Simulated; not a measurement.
Task: Coulomb parameter of the 6d shell of the hassium ion Hs2+ in the model configuration [Rn] 5f14 6d5 7s1, as a second difference U = [E(n + 0.25) + E(n - 0.25) - 2 E(n)] / (0.25)^2 with all orbitals relaxed. "Bare": the charge of the atom changes with n. "Screened": the 7s shell takes up the change at fixed total charge, which measures U(6d,6d) + U(7s,7s) - 2 U(6d,7s). Calculated with a radial shooting solver on a logarithmic mesh with Libxc functionals: Dirac Kohn-Sham, PBE, spin-unpolarised, spherical densities, point nucleus; open shells are shared between the two j in proportion to 2j + 1. Estimate both.

Result: U(bare) = 10.477 eV, U(screened by 7s) = 0.433 eV.

Run times: 5 timed runs behind this took 0.23 to 0.24 s of wall time each (median 0.23 s), on one thread (processor not recorded).
